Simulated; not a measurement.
Problem. Th61+, configuration [Ar] 3d10 4s1 (the NIST ground configuration). All-electron calculation, Dirac Kohn-Sham, PBE, spin-unpolarised, spherical densities, point nucleus. Program: a radial shooting solver on a logarithmic mesh with Libxc functionals.

Spin-orbit splittings of the eigenvalues, e(l+1/2) - e(l-1/2), with zeta = 2 splitting/(2l+1) and mean radii in bohr:

| shell | occ. | splitting (eV) | zeta (eV) | <r> j=l-1/2 | <r> j=l+1/2 |
|---|---|---|---|---|---|
| 2p | 6 | ? | ? | 0.04732 | 0.05722 |
| 3p | 6 | 829.6 | 553.1 | 0.1399 | 0.1564 |
| 3d | 10 | 173.6 | 69.45 | 0.1346 | 0.1395 |

Estimate the 2p splitting.

Solution. 3455 eV (zeta = 2303 eV).

Time and hardware: the run behind this took 0.07 s of wall time on one thread (processor not recorded).
